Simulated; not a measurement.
Reaction (substitution at a C–C bond): `C[C]1=C[CH2][AlH]1` + H–F → `F[C]1=C[CH2][AlH]1` + CH₄

Isolated molecules relaxed with PBE0-D4/def2-TZVP; ΔE leaves out vibrations. CCSD(T)/CBS is the MP2 limit (def2-TZVPP, def2-QZVPP) plus CCSD(T) − MP2 in def2-TZVPP, frozen cores. This one scheme is used for every species. Functionals use def2-TZVPP.

`C[C]1=C[CH2][AlH]1`:

Cartesian coordinates in Å:
```
C -1.757 -0.562 -0.711
C -0.534 -0.007 -0.075
C 0.727 -0.444 -0.289
C 1.826 0.278 0.475
Al 0.261 1.267 1.127
H -2.459 -0.931 0.042
H -2.291 0.208 -1.275
H -1.530 -1.387 -1.396
H 0.961 -1.271 -0.971
H 2.382 -0.378 1.150
H 2.552 0.768 -0.180
H -0.138 2.458 2.104
```

H–F:

Cartesian coordinates in Å:
```
F 0.458 0.028 -0.026
H -0.458 -0.028 0.026
```

`F[C]1=C[CH2][AlH]1`:

```xyz
9

F     1.297   -1.571    1.615
C     0.734   -0.641    0.839
C    -0.297   -0.895    0.011
C    -0.738    0.343   -0.752
Al    0.716    1.196    0.267
H    -0.767   -1.873   -0.105
H    -1.772    0.629   -0.542
H    -0.635    0.237   -1.835
H     1.460    2.575    0.504
```

CH₄:

```xyz
5

C     0.000    0.000    0.000
H    -0.817   -0.544    0.473
H     0.950   -0.345    0.408
H    -0.113    1.066    0.195
H    -0.020   -0.177   -1.075
```

```json
{"level": "PBE-D4", "ΔE (kJ/mol)": "26.5"}
{"level": "PBE0-D4", "ΔE (kJ/mol)": "33.5"}
{"level": "ωB97M-V", "ΔE (kJ/mol)": "28.5"}
{"level": "B2PLYP", "ΔE (kJ/mol)": "29.0"}
{"level": "r2SCAN", "ΔE (kJ/mol)": "23.6"}
{"level": "CCSD(T)/def2-TZVPP", "ΔE (kJ/mol)": "38.7"}
{"level": "HF/def2-QZVPP", "ΔE (kJ/mol)": "22.8"}
{"level": "HF/CBS(def2)", "ΔE (kJ/mol)": "22.8"}
```

Question: What does CCSD(T)/CBS give? (Best estimate.)

Answer: the program gave: +42.4 kJ/mol. The listed levels differ from it by -15.9, -8.9, -13.9, -13.4, -18.8, -3.7, -19.6, -19.6 kJ/mol.

Largest T1 diagnostic among the species: 0.013.

From PBE to PBE0 (25 % exact exchange), in def2-TZVPP and without D4, ΔE moves by +7.5 kJ/mol. The D4 term adds +6.9 kJ/mol with B3LYP and +3.9 kJ/mol with PBE0; it sums over pairs of atoms, weighted by their polarisabilities, and B3LYP, whose exchange is more repulsive, gets the larger term. In def2-TZVPP, CCSD(T) changes the Hartree–Fock value by +15.8 kJ/mol (the triples alone add +0.8 kJ/mol) and MP2 changes it by +27.2 kJ/mol.

B3LYP here is the variant with VWN-RPA as its local correlation; programs differ in this.

CCSD(T)/CBS has its own doubt, a few kJ/mol and more with outer-core shells, so smaller differences from it don't rank the levels.

Wall times of runs on species here (2 to 12 atoms): B97M-V/def2-TZVPP single point (3 runs), 0.45 to 15 s each on 2 threads; PBE0-D4/def2-TZVPP single point (4 runs), 0.15 to 4.1 s each on 2 to 4 threads; PBE0-D4/def2-TZVP vibrational analysis (3 runs), 1.2 s to 3.2 min each on 2 threads; wB97M-V/def2-TZVPP single point (4 runs), 0.55 to 17 s each on 2 to 4 threads; PBE0-D4/def2-TZVP relaxation (4 runs), 0.76 to 33 s each on 2 to 4 threads; CCSD(T)/def2-TZVPP single point (4 runs), 0.25 s to 2.1 min each on 2 to 4 threads. The processor was Arm Neoverse V1 (where recorded). Some hosts were shared with other jobs. The program was a development build.
